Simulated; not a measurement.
Values are calculated unless marked as measured or tabulated.
Lu3+, configuration [Xe] 4f14.

Level of theory: scalar-relativistic Kohn-Sham, LB94 model potential, spin-unpolarised, spherical densities, finite nucleus; Fermi nuclear charge, rms radius 5.37 fm (a radial shooting solver on a logarithmic mesh with Libxc functionals).

Energy parts (hartree):
kinetic: 15948.4431
electron-nucleus: -35867.8373
Hartree: 5659.0966
(The LB94 potential has no energy functional, so no total or exchange-correlation energy is given.)

Orbitals (lengths in bohr, moments of r in powers of bohr; <r^-3> diverges for s and p1/2; r(max) is where P^2 peaks):
orbital  occ.  eigenvalue (hartree)  <r^-3>   r(max)
1s          2             -2332.942       -  0.01213
2s          2             -398.7465       -  0.06924
2p          6             -351.2209   16970  0.05653
3s          2             -91.57073       -   0.1957
3p          6             -77.28850    3716   0.1930
3d         10             -60.08551   487.0   0.1572
4s          2             -19.15211       -   0.4462
4p          6             -14.48952   839.9   0.4675
4d         10              -8.39269   93.13   0.4817
4f         14              -1.69462   14.27   0.4694
5s          2              -3.54353       -    1.036
5p          6              -2.44005   112.2    1.188
5d          0              -1.22292   5.954    1.658
5f          0              -0.53537  0.3691    3.442
6s          0              -1.17777       -    2.531
6p          0              -0.91018   22.80    3.009

The highest occupied level is 4f at -46.113 eV. Summed over all electrons, <r^2> = 31.55 bohr^2, which gives a Langevin (diamagnetic) susceptibility term of -25 x 10^-6 cm^3/mol. The density falls to 0.001 e/bohr^3 at r = 3.03 bohr.

Cost: the calculation behind this took 4.8 s on one thread (processor not recorded).
